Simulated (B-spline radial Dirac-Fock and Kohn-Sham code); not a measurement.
# Form factor and incoherent scattering function of Bk³⁷⁺

System: berkelium as Bk³⁷⁺ in the configuration 1s2 2s2 2p6 3s2 3p6 3d10 4s2 4p6 4d10 4f14.

Method: Dirac-Fock densities. Computed with an atomic code on a B-spline grid. f₀ is the Fourier transform of the spherical electron density, S the Waller-Hartree incoherent function, and s = sin θ/λ.

```tsv
s (Å⁻¹)	f₀	S
0	60.000	0.000
0.05	59.927	0.051
0.1	59.710	0.201
0.15	59.351	0.451
0.2	58.853	0.794
0.25	58.222	1.227
0.3	57.463	1.744
0.35	56.586	2.337
0.4	55.598	2.999
0.45	54.508	3.722
0.5	53.327	4.496
0.6	50.737	6.169
0.7	47.916	7.951
0.8	44.956	9.785
0.9	41.943	11.623
1	38.954	13.430
1.1	36.057	15.182
1.2	33.306	16.866
1.4	28.386	20.009
1.6	24.359	22.875
1.8	21.220	25.512
2	18.853	27.967
2.5	15.211	33.435
3	13.058	37.930
3.5	11.259	41.439
4	9.592	44.138
5	7.002	47.993
6	5.557	50.665
```

f₀ starts at the number of electrons, 60, and has fallen to half at s ≈ 1.33 Å⁻¹. The sum of ⟨r²⟩ over the electrons is 3.945 bohr².
